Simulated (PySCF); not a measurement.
Isomers of C6H6F2.

All values: CAM-B3LYP/def2-SVPD (PySCF) at GFN2-xTB geometries, gas phase, one conformer each. Core orbitals are frozen in the response; Δα² is half the sum of the squared differences of the principal polarisabilities. Dipoles and anisotropies that the point group forbids are given as zero.

(1) Rank by polarisability anisotropy Δα, highest first.
A. `[CH2:1]=[CH:2][C:3]([F:4])([F:5])[C:6]#[C:7][CH3:8]` with C1–C2–C3–F4 -15°
B. `[F:1][C:2]1=[C:3]([F:4])[CH2:5][CH2:6][CH:7]=[CH:8]1` with C2–C3–C5–C6 30°, C3–C5–C6–C7 -42°, C5–C6–C7–C8 31°, F1–C2–C8–C7 167°
C. `[C@@H]1(F)[C@H]2[C@@H]1C=C(C2)F`
D. `C/C(F)=C1\C=C(F)C1`
E. `FC1=C/C([C@@H]1C)=C\F`
F. `[CH2:1]=[CH:2][C@@H:3]1[CH:4]=[C:5]([F:6])[C@H:7]1[F:8]` with C1–C2–C3–C4 -134°

(2) Rank by mean static polarisability, highest first.
A. `[CH2:1]=[CH:2]/[C:3]([F:4])=[C:5](\[F:6])[CH:7]=[CH2:8]` with C1–C2–C3–F4 0°, C3–C5–C7–C8 180°
B. `C[C@@H]1C(F)=C/C1=C\F`
C. `FC1([C@H]2C[C@H]2C=C1)F`
D. `C/C(F)=C1\C=C(F)C1`
E. `[CH2:1]=[CH:2][C@@H:3]1[CH:4]=[C:5]([F:6])[C@H:7]1[F:8]` with C1–C2–C3–C4 -134°

(3) Rank by dipole moment, lowest first.
A. `[CH2:1]=[CH:2]/[C:3]([F:4])=[C:5](\[F:6])[CH:7]=[CH2:8]` with C1–C2–C3–F4 0°, C3–C5–C7–C8 180°
B. `C1(=C\F)/[C@@H](C(F)=C1)C`
C. `F/C=C1\[C@H](C(=C1)F)C`
D. `[CH2:1]=[CH:2][C@@H:3]1[CH:4]=[C:5]([F:6])[C@H:7]1[F:8]` with C1–C2–C3–C4 -134°
E. `C/C(F)=C1\C=C(F)C1`
F. `[CH2:1]=[CH:2][C:3]([F:4])([F:5])[C:6]#[C:7][CH3:8]` with C1–C2–C3–F4 -15°

Results:

(1) D (7.10 Å³), A (5.84 Å³), E (5.42 Å³), F (4.87 Å³), B (4.17 Å³), C (2.35 Å³).

(2) A (13.52 Å³), D (10.80 Å³), B (10.57 Å³), E (10.35 Å³), C (9.44 Å³).

(3) A (0.00 D), C (0.77 D), E (1.45 D), B (1.64 D), D (2.48 D), F (3.27 D).

All values together:

```csv
SMILES,μ (D),HOMO (eV),LUMO (eV),α (Å³),Δα (Å³)
C[C@H]1C(F)=C/C1=C/F,0.77,-7.93,0.65,10.53,5.32
FC1=C(F)CCC=C1,3.30,-7.71,0.12,10.13,4.17
C=C/C(F)=C(\F)C=C,0.00,-7.68,-0.82,13.52,16.09
C=C/C(F)=C/C=C/F,2.51,-7.56,-0.60,13.51,16.14
C=CC(F)(F)C#CC,3.27,-9.20,0.51,10.90,5.84
C[C@@H]1C(F)=C/C1=C\F,1.64,-7.98,0.56,10.57,5.42
C=C[C@]1(F)C=C(F)C1,1.43,-9.02,0.83,10.31,4.85
FC1(F)C=C[C@@H]2C[C@@H]21,3.18,-8.98,0.56,9.44,2.25
FC1=C[C@@H]2[C@H](F)[C@@H]2C1,2.88,-8.19,1.24,9.40,2.35
C=C[C@@H]1C=C(F)[C@H]1F,2.48,-9.12,0.56,10.35,4.87
C/C(F)=C1\C=C(F)C1,1.45,-7.69,0.76,10.80,7.10
F/C=C1C=C\1CCF,4.11,-7.26,0.60,10.66,5.89
```

Conformers: `[F:1][C:2]1=[C:3]([F:4])[CH2:5][CH2:6][CH:7]=[CH:8]1` with C2–C3–C5–C6 30°, C3–C5–C6–C7 -42°, C5–C6–C7–C8 31°, F1–C2–C8–C7 167°; `[CH2:1]=[CH:2]/[C:3]([F:4])=[C:5](\[F:6])[CH:7]=[CH2:8]` with C1–C2–C3–F4 0°, C3–C5–C7–C8 180°; `[CH2:1]=[CH:2]/[C:3]([F:4])=[CH:5]/[CH:6]=[CH:7]/[F:8]` with C1–C2–C3–F4 0°, C3–C5–C6–C7 180°; `[CH2:1]=[CH:2][C:3]([F:4])([F:5])[C:6]#[C:7][CH3:8]` with C1–C2–C3–F4 -15°; `[CH2:1]=[CH:2][C@:3]1([F:4])[CH:5]=[C:6]([F:7])[CH2:8]1` with C1–C2–C3–F4 1°; `[CH2:1]=[CH:2][C@@H:3]1[CH:4]=[C:5]([F:6])[C@H:7]1[F:8]` with C1–C2–C3–C4 -134°; `[F:1]/[CH:2]=[C:3]1[CH:4]=[C:5]\1[CH2:6][CH2:7][F:8]` with C4–C5–C6–C7 0°, C5–C6–C7–F8 -68°.

Run times: 12 timed runs behind this (TDDFT CAM-B3LYP/def2-SVPD; inputs of 14 atoms) took 41 to 86 s of wall time each (median 51 s), on one thread of various Arm Neoverse processors. The hosts were shared with other jobs, which can slow a run.
